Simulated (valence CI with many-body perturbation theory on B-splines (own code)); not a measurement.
## Bh⁹³⁺: what the settings do

Computed by configuration interaction combined with many-body perturbation theory (CI+MBPT): four valence electrons over a frozen Dirac-Fock core [Ne], radial functions for each j: 6 s, 6 p, 5 d, 3 f, 1 g, with the one-electron correlation potential Σ1, the two-electron term Σ2, the three-electron term Σ3, Breit, model QED; selected CI, second order for the rest, scaled by the run's own slope (own B-spline code, finite nucleus).

The last digits are not significant, and no measured levels were compared; by estimate large intervals hold to a few tenths of a per cent, small ones and those within an open d or f shell to about a per cent.

The reference run has the lowest level (3s^2 3p1/2^2) J=0 and an ionisation energy of 17022.2 eV. Its largest variational space holds 9997 state functions.

Levels are named by their leading jj configuration (3d3/2^4 stands for four electrons in 3d with j = 3/2), which in mixed levels can hold well under half, so a name can repeat and another be missing.

Changed runs:
A. three-electron term on → off
B. scale of Σ1 1 → 0.8
C. averaging of valence orbitals over low configurations on → off
D. closed core [Ne] → [Ne] 3s1 (bad on purpose)

Excitation energies of the reference run in × 10³ cm⁻¹, and shifts in cm⁻¹:

| Level | Reference | A | B | C |
| --- | --- | --- | --- | --- |
| (3s^2 3p1/2 3p3/2) J=1 | 18557 | +98 | -1005 | +36 |
| (3s^2 3p1/2 3p3/2) J=2 | 18658 | +285 | -1003 | +31 |
| (3s 3p1/2^2 3p3/2) J=2 | 21100 | -580 | -274 | +21 |
| (3s 3p1/2^2 3p3/2) J=1 | 21363 | +131 | -298 | +74 |
| (3s^2 3p1/2 3d3/2) J=2 | 21395 | +1257 | -351 | +181 |
| (3s^2 3p1/2 3d3/2) J=1 | 22113 | +1976 | -331 | +161 |
| (3s 3p1/2^2 3d3/2) J=1 | 24008 | +958 | +380 | +191 |
| (3s 3p1/2^2 3d3/2) J=2 | 24113 | +1271 | +379 | +185 |
| (3s^2 3p1/2 3d5/2) J=2 | 25231 | +2033 | -997 | +254 |
| (3s^2 3p1/2 3d5/2) J=3 | 25268 | +2210 | -1000 | +269 |
| (3s 3p1/2^2 3d5/2) J=3 | 27784 | +1662 | -263 | +261 |
| (3s 3p1/2^2 3d5/2) J=2 | 27982 | +2241 | -263 | +265 |
| Ionisation energy (eV) | 17022.2 | +0.39 | -0.33 | +0.0057 |

Run D: It gave no result: the perturbation theory needs a core of closed shells. The program said: "the core must hold closed shells only".

Run times: 4 of the runs behind this needed 20 to 22 s of wall time each, on one thread of Arm Neoverse N1. The hosts were shared with other jobs, which can slow a run.
